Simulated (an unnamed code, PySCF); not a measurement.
Gas-phase reaction R1 → P1, each structure at its B3LYP-D3(BJ)/def2-TZVP stationary point, reached from a drawn start; harmonic modes at that level show minima.
P1, FGeH7OSi (SMILES F[SiH3].[OH][GeH3]) (charge 0, multiplicity 1):
```json
[
 {"atom": "Si", "x (Å)": "-1.5582", "y (Å)": "0.8500", "z (Å)": "1.1688"},
 {"atom": "F", "x (Å)": "-0.7660", "y (Å)": "1.9564", "z (Å)": "0.2946"},
 {"atom": "H", "x (Å)": "-2.8692", "y (Å)": "1.4498", "z (Å)": "1.4996"},
 {"atom": "H", "x (Å)": "-1.7520", "y (Å)": "-0.3575", "z (Å)": "0.3454"},
 {"atom": "H", "x (Å)": "-0.7955", "y (Å)": "0.5698", "z (Å)": "2.3967"},
 {"atom": "O", "x (Å)": "1.2614", "y (Å)": "-0.0327", "z (Å)": "0.2276"},
 {"atom": "Ge", "x (Å)": "1.3190", "y (Å)": "-1.1105", "z (Å)": "-1.2089"},
 {"atom": "H", "x (Å)": "1.1571", "y (Å)": "0.8960", "z (Å)": "-0.0084"},
 {"atom": "H", "x (Å)": "1.3924", "y (Å)": "-2.5196", "z (Å)": "-0.6118"},
 {"atom": "H", "x (Å)": "0.0438", "y (Å)": "-0.9176", "z (Å)": "-2.0522"},
 {"atom": "H", "x (Å)": "2.5671", "y (Å)": "-0.7843", "z (Å)": "-2.0513"}
]
```
R1, FGeH7OSi (SMILES O[SiH3].[F][GeH3]) (charge 0, multiplicity 1):
```xyz
11

F     -0.286    -0.799    -1.724
Ge    -1.889    -0.205    -1.252
H     -2.869    -1.074    -2.048
H     -1.916     1.269    -1.661
H     -1.975    -0.427     0.260
Si     1.604     0.187     1.447
O      1.180     0.813    -0.016
H      2.825    -0.652     1.364
H      0.516    -0.649     2.018
H      1.853     1.340     2.337
H      0.955     0.197    -0.726
```

```json
[
 {"level": "HF/def2-SVPD", "reaction energy (kJ/mol)": "5.2", "minus MP2/CBS(def2-TZVPPD, def2-QZVPPD) + ΔCCSD(T)/def2-TZVPPD": "4.4"},
 {"level": "SVWN5/def2-TZVPPD", "reaction energy (kJ/mol)": "2.0", "minus MP2/CBS(def2-TZVPPD, def2-QZVPPD) + ΔCCSD(T)/def2-TZVPPD": "1.3"},
 {"level": "BLYP-D3(BJ)/def2-TZVPPD", "reaction energy (kJ/mol)": "1.6", "minus MP2/CBS(def2-TZVPPD, def2-QZVPPD) + ΔCCSD(T)/def2-TZVPPD": "0.9"},
 {"level": "BLYP-D4/def2-TZVPPD", "reaction energy (kJ/mol)": "1.4", "minus MP2/CBS(def2-TZVPPD, def2-QZVPPD) + ΔCCSD(T)/def2-TZVPPD": "0.7"},
 {"level": "r2SCAN-D3(BJ)/def2-TZVPPD", "reaction energy (kJ/mol)": "0.0", "minus MP2/CBS(def2-TZVPPD, def2-QZVPPD) + ΔCCSD(T)/def2-TZVPPD": "-0.7"},
 {"level": "r2SCAN-D4/def2-TZVPPD", "reaction energy (kJ/mol)": "0.0", "minus MP2/CBS(def2-TZVPPD, def2-QZVPPD) + ΔCCSD(T)/def2-TZVPPD": "-0.7"},
 {"level": "B3LYP-D4/def2-TZVPPD", "reaction energy (kJ/mol)": "1.0", "minus MP2/CBS(def2-TZVPPD, def2-QZVPPD) + ΔCCSD(T)/def2-TZVPPD": "0.3"},
 {"level": "BHLYP/def2-TZVPPD", "reaction energy (kJ/mol)": "1.5", "minus MP2/CBS(def2-TZVPPD, def2-QZVPPD) + ΔCCSD(T)/def2-TZVPPD": "0.8"},
 {"level": "BHLYP-D4/def2-TZVPPD", "reaction energy (kJ/mol)": "0.3", "minus MP2/CBS(def2-TZVPPD, def2-QZVPPD) + ΔCCSD(T)/def2-TZVPPD": "-0.4"},
 {"level": "M06-2X/def2-TZVPPD", "reaction energy (kJ/mol)": "-0.9", "minus MP2/CBS(def2-TZVPPD, def2-QZVPPD) + ΔCCSD(T)/def2-TZVPPD": "-1.7"},
 {"level": "B2PLYP/def2-TZVPPD", "reaction energy (kJ/mol)": "1.2", "minus MP2/CBS(def2-TZVPPD, def2-QZVPPD) + ΔCCSD(T)/def2-TZVPPD": "0.5"},
 {"level": "SCS-MP2/def2-QZVPPD", "reaction energy (kJ/mol)": "0.4", "minus MP2/CBS(def2-TZVPPD, def2-QZVPPD) + ΔCCSD(T)/def2-TZVPPD": "-0.4"},
 {"level": "CCSD/def2-TZVPPD", "reaction energy (kJ/mol)": "0.0", "minus MP2/CBS(def2-TZVPPD, def2-QZVPPD) + ΔCCSD(T)/def2-TZVPPD": "-0.8"},
 {"level": "MP2/CBS(def2-TZVPPD, def2-QZVPPD) + ΔCCSD(T)/def2-TZVPPD", "reaction energy (kJ/mol)": "0.7", "minus MP2/CBS(def2-TZVPPD, def2-QZVPPD) + ΔCCSD(T)/def2-TZVPPD": "0.0"}
]
```

 The comparison column counts from a level with limits of its own.

P less R. No zero-point or thermal terms; no spin–orbit coupling. One arrangement of each flexible species, with no search for the lowest. No counterpoise correction.

Correlated levels freeze the cores. In cc and def2 sets filled d and f shells under p-block atoms count as core. CBS(a, b) extrapolates the correlation energy as X⁻³ and adds the Hartree–Fock energy of set b.

Run with the unnamed code with Gaussian orbitals; PySCF for M06-2X and the D3/D4 terms. All values are computed, each at the level named.
